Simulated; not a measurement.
All-electron atom: Fm II in [Hg] 5f12 6p5 7s1 6d1 (not the ground configuration). Method: Dirac Kohn-Sham, LDA (Slater exchange, Perdew-Zunger correlation), spin-unpolarised, spherical densities, point nucleus; open shells fill j = l - 1/2 first; computed with a radial shooting solver on a logarithmic mesh with Libxc functionals.

Unscreened Slater integrals over Kohn-Sham orbitals (cm^-1). Large and small components are both included. Empty in this configuration: 6d5/2.

integral,value
"F0(6d3/2,6d3/2)",73933
"F2(6d3/2,6d3/2)",37905
"F0(6d3/2,7s1/2)",64315
"G2(6d3/2,7s1/2)",25923
"F0(6d3/2,5f7/2)",93846
"F2(6d3/2,5f7/2)",27955
"G3(6d3/2,5f7/2)",11858
"G5(6d3/2,5f7/2)",8784.6
"F0(6d3/2,5f5/2)",94281
"F2(6d3/2,5f5/2)",27112
"G1(6d3/2,5f5/2)",14866
"G3(6d3/2,5f5/2)",10899
"F0(6d3/2,6d5/2)",71433
"F2(6d3/2,6d5/2)",36495
"G2(6d3/2,6d5/2)",36388
"G4(6d3/2,6d5/2)",23700
"F0(7s1/2,7s1/2)",58993
"F0(7s1/2,5f7/2)",74535
"G3(7s1/2,5f7/2)",4378.3
"F0(7s1/2,5f5/2)",74768
"G3(7s1/2,5f5/2)",4035.3
"F0(7s1/2,6d5/2)",62851
"G2(7s1/2,6d5/2)",27325
"F0(5f7/2,5f7/2)",178650
"F2(5f7/2,5f7/2)",87216
"F4(5f7/2,5f7/2)",56570
"F6(5f7/2,5f7/2)",41417
"F0(5f7/2,5f5/2)",181780
"F2(5f7/2,5f5/2)",88902
"F4(5f7/2,5f5/2)",57726
"G2(5f7/2,5f5/2)",88748
"G4(5f7/2,5f5/2)",57646
"G6(5f7/2,5f5/2)",42233
"F0(5f7/2,6d5/2)",88488
"F2(5f7/2,6d5/2)",24631
"F4(5f7/2,6d5/2)",12325
"G1(5f7/2,6d5/2)",13461
"G3(5f7/2,6d5/2)",9815.4
"G5(5f7/2,6d5/2)",7304.2
"F0(5f5/2,5f5/2)",185060
"F2(5f5/2,5f5/2)",90760
"F4(5f5/2,5f5/2)",59019
"F0(5f5/2,6d5/2)",88851
"F2(5f5/2,6d5/2)",23820
"F4(5f5/2,6d5/2)",11695
"G1(5f5/2,6d5/2)",12003
"G3(5f5/2,6d5/2)",8960.0
"G5(5f5/2,6d5/2)",6722.0
"F0(6d5/2,6d5/2)",69193
"F2(6d5/2,6d5/2)",35435
"F4(6d5/2,6d5/2)",23057

Cost: the run behind this needed 0.29 s (wall time) on one thread (processor not recorded).
